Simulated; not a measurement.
trans-PdMe2(CNMe)2 (C6H12N2Pd): single points at one geometry.

```yaml
crystal:
  periodic: [false, false, false]
  atoms:
    - {symbol: Pd, position_ang: [0.000219, 0.002194, -0.016765]}
    - {symbol: C, position_ang: [2.146115, -0.010411, -0.034341]}
    - {symbol: H, position_ang: [2.502403, -0.080854, 1.015852]}
    - {symbol: H, position_ang: [2.562628, 0.913273, -0.483662]}
    - {symbol: H, position_ang: [2.543830, -0.878658, -0.597637]}
    - {symbol: C, position_ang: [0.006364, 1.928694, -0.019249]}
    - {symbol: N, position_ang: [0.008546, 3.112552, -0.016403]}
    - {symbol: C, position_ang: [0.011758, 4.519956, -0.009654]}
    - {symbol: H, position_ang: [0.873135, 4.905133, 0.574482]}
    - {symbol: H, position_ang: [-0.924192, 4.911266, 0.440349]}
    - {symbol: H, position_ang: [0.090970, 4.908918, -1.045797]}
    - {symbol: C, position_ang: [-2.145274, 0.008927, 0.032350]}
    - {symbol: H, position_ang: [-2.468876, -0.025408, 1.094857]}
    - {symbol: H, position_ang: [-2.569027, -0.871805, -0.490990]}
    - {symbol: H, position_ang: [-2.566836, 0.922803, -0.432246]}
    - {symbol: C, position_ang: [-0.006341, -1.925416, -0.012803]}
    - {symbol: N, position_ang: [-0.009246, -3.109232, -0.006939]}
    - {symbol: C, position_ang: [-0.013056, -4.516634, 0.002221]}
    - {symbol: H, position_ang: [-0.891480, -4.901081, 0.560910]}
    - {symbol: H, position_ang: [0.909088, -4.906893, 0.480700]}
    - {symbol: H, position_ang: [-0.060699, -4.907303, -1.035206]}
basis:
  gaussian: {orbitals: def2-TZVP, initial_orbitals: start.molden}
hamiltonian: {xc: pbe}
correlation: {method: rpa}
scf: {omitted_lower_state_checks: [starts]}
```

The file start.molden holds the orbitals of an earlier run on this structure, at another level or in another basis.

```sh
$ dft run in.yaml --threads 4 --pin off --events-out ev --progress --plain --max-ram 8704MiB
```

Output, abridged:

```
Functional definition: PBE
2562 factors; integrals over basis functions are off by at most 1.3e-3 eV
mean field evaluation 1: about -12868.6511 eV, gradient 1.2e1 eV
mean field evaluation 2: about -12868.8919 eV, gradient 2.8e-1 eV
mean field evaluation 4: about -12868.8818 eV, gradient 6.7e-4 eV
mean field -12868.88181801 eV, -472.9226839705 hartree, gradient 2.3e-6 eV, S^2 0.000000; 0 other end points of the search recorded, 0 dependent functions left out
8 core orbitals not correlated: weight in the atoms' cores, before any rotation towards them, 1.000 or more for the frozen orbitals, at most 0.000 for the correlated occupied ones
reference -12789.77638255 eV, -470.0156128369 hartree; 32, 32 occupied and 320, 320 virtual orbitals, 2562 factors
Total energy: -12871.06974224 eV, -473.0030887030 hartree
Checks for a lower state left out: starts
```

Hardware: 4 threads of Intel Xeon 6975P-C on a shared host. Wall time 13 s, peak host memory 1.5 GiB.

First input, but with `gaussian: {orbitals: def2-SVP, initial_orbitals: start.molden}`, `hamiltonian: {xc: {name: LC-wPBE, parameters: {omega: 0.3/bohr}}}`, `output: {orbitals: {seedname: orbitals}}` and without the key `correlation` (abridged; 1.9 s):

```
Functional definition: LC-wPBE
mean field -12862.29017501 eV, -472.6804455582 hartree, gradient 1.3e-5 eV, S^2 0.000000
Total energy: -12862.29017503 eV, -472.6804455589 hartree
Checks for a lower state left out: starts
```

As the first input, with `correlation: {method: mp2}`, `output: {orbitals: {seedname: orbitals}}` and without the key `hamiltonian` (abridged; 8.5 s):

```
Functional definition: HF
mean field -12793.13856611 eV, -470.1391708038 hartree, gradient 5.8e-6 eV, S^2 0.000000
8 core orbitals not correlated: weight in the atoms' cores, before any rotation towards them, 1.000 or more for the frozen orbitals, at most 0.000 for the correlated occupied ones
second order -53.48250599 eV of doubles, -0.00000000 eV of singles
Total energy: -12846.62107210 eV, -472.1046166472 hartree
Checks for a lower state left out: starts
```

As the first input, with `hamiltonian: {xc: lda}`, `output: {orbitals: {seedname: orbitals}}` and without the key `correlation` (abridged; 2 s):

```
Functional definition: SPW92
mean field -12790.40991815 eV, -470.0388948410 hartree, gradient 1.7e-5 eV, S^2 0.000000
Total energy: -12790.40998468 eV, -470.0388972856 hartree
Checks for a lower state left out: starts
```

As the first input, with `gaussian: {orbitals: def2-TZVPD, initial_orbitals: start.molden}`, `hamiltonian: {xc: r2scan, dispersion: d4}`, `output: {orbitals: {seedname: orbitals}}` and without the key `correlation` (abridged; 7 s):

```
Functional definition: r2SCAN
mean field -12876.12637559 eV, -473.1889165509 hartree, gradient 2.4e-5 eV, S^2 0.000000
Total energy: -12876.26422164 eV, -473.1939822997 hartree
Checks for a lower state left out: starts
```

First input, but with `gaussian: {orbitals: def2-SVP, initial_orbitals: start.molden}`, `hamiltonian: {xc: {name: LC-wPBE, parameters: {omega: 0.15/bohr}}}`, `output: {orbitals: {seedname: orbitals}}` and without the key `correlation` (abridged; 1.8 s):

```
Functional definition: LC-wPBE
mean field -12860.28002798 eV, -472.6065740172 hartree, gradient 2.3e-5 eV, S^2 0.000000
Total energy: -12860.28002807 eV, -472.6065740206 hartree
Checks for a lower state left out: starts
```

As the first input, with `gaussian: {orbitals: def2-SVP, initial_orbitals: start.molden}`, `hamiltonian: {xc: pbe0, dispersion: d4}`, `output: {orbitals: {seedname: orbitals}}` and without the key `correlation` (abridged; 2.4 s):

```
Functional definition: PBE0
mean field -12857.11139641 eV, -472.4901289548 hartree, gradient 2.4e-5 eV, S^2 0.000000
Total energy: -12857.53781186 eV, -472.5057994337 hartree
Checks for a lower state left out: starts
```

Geometry: PBE-D4/def2-SVP.

In the def2 sets Pd takes a core potential; there is no spin–orbit coupling. Correlated methods freeze 8 core orbitals; core or outer-core shells of Pd are correlated, in sets that lack core-valence functions. At RPA@PBE/def2-TZVP, MP2/def2-TZVP the test of the restricted singlet for broken spin symmetry was undecided.
